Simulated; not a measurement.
Input (PBE0/STO-3G):

Input:
```yaml
crystal:
  periodic: [false, false, false]
  atoms:
    - {symbol: Cu, position_ang: [-0.00000000, -0.00000000, -0.77981385]}
    - {symbol: Cl, position_ang: [0.00000000, 0.00000000, 1.33027069]}
basis:
  gaussian:
    orbitals: STO-3G
hamiltonian:
  xc: {name: PBE0}
total_charge: 1
magnetization: {spin_polarized: true, initial_magnetization: 1}
```

End of the output:

```
WARN dft: RAYON_NUM_THREADS=1 ignored (pool sized by the plan → 1); use --threads N
Functional definition: PBE0
integrals: 0.01 GiB planned
245 factors; integrals over basis functions are off by at most 6.0e-4 eV
mean field: 0.10 GiB planned
mean field evaluation 1: about -56084.2290 eV, gradient 1.3e2 eV
mean field evaluation 2: about -56188.0322 eV, gradient 1.1e2 eV
mean field evaluation 4: about -56136.2808 eV, gradient 1.6e2 eV
mean field evaluation 8: about -56473.1719 eV, gradient 2.9e1 eV
mean field evaluation 16: about -56497.9560 eV, gradient 4.7e-2 eV
mean field evaluation 32: about -56498.0558 eV, gradient 1.6e-5 eV
mean field evaluation 64: about -56474.8021 eV, gradient 3.1e1 eV
mean field evaluation 96: about -56495.1535 eV, gradient 7.1e0 eV
mean field evaluation 128: about -56497.0495 eV, gradient 1.1e-1 eV
mean field evaluation 160: about -56497.0457 eV, gradient 1.7e-1 eV
mean field evaluation 192: about -56498.0491 eV, gradient 3.3e-1 eV
a density is far from that of the atoms, so the factors are made again for it
257 factors; integrals over basis functions are off by at most 2.3e-5 eV
mean field: 0.11 GiB planned
mean field -56498.05596178 eV, -2076.2652608375 hartree, gradient 4.7e-6 eV, S^2 1.753316; 0 other end points of the search recorded, 0 dependent functions left out
reference -56498.05597746 eV, -2076.2652614138 hartree; 23, 22 occupied and 4, 5 virtual orbitals, 257 factors
Total energy: -56498.05597746 eV, -2076.2652614138 hartree
```

The determinant is spin-contaminated: <S^2> is 1.75 against 0.75 for a pure state.
